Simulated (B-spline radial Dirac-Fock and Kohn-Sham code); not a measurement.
**Rn³⁺: non-radiative channels of the N6 vacancy**

System: Rn³⁺, [Xe] 4f14 5d10 6s2 6p3.

Level of theory: independent-particle rates on relativistic LDA orbitals of the hole state (multipoles up to L = 3, Coulomb Auger matrix elements, transition energies from Dirac-Fock); an atomic code on a B-spline grid. Kinetic energies are configuration averages from the vacuum level; the two-hole energies are estimated from single-hole states.

```tsv
transition	kinetic energy (eV)	width (meV)	share (%)
N6-O2P2	–	1.26	1.4
N6-O2P3	–	2.14	2.4
N6-O3P1	31.28	2.51	2.8
N6-O3P2	46.14	1.42	1.6
N6-O3P3	51.63	0.840	0.9
N6-O4O4	75.88	26.7	30.1
N6-O4O5	80.26	38.3	43.1
N6-O5O5	85.04	3.72	4.2
N6-O4P1	112.1	2.19	2.5
N6-O5P1	116.6	0.595	0.7
N6-O4P2	126.9	3.07	3.5
N6-O5P2	131.3	2.32	2.6
N6-O4P3	132.2	2.42	2.7
N6-O5P3	136.7	1.02	1.2
```

A dash stands for an energy that rests on an unreliable hole state.

The listed channels hold 100 % of the non-radiative rate. Summed by principal shells, of 0.0888 eV in all: NOO 77.4 %, NOP 22.3 %, NPP 0.3 %.

Values without a named source are computed, but for edge energies of neutral atoms, which are taken from tables.
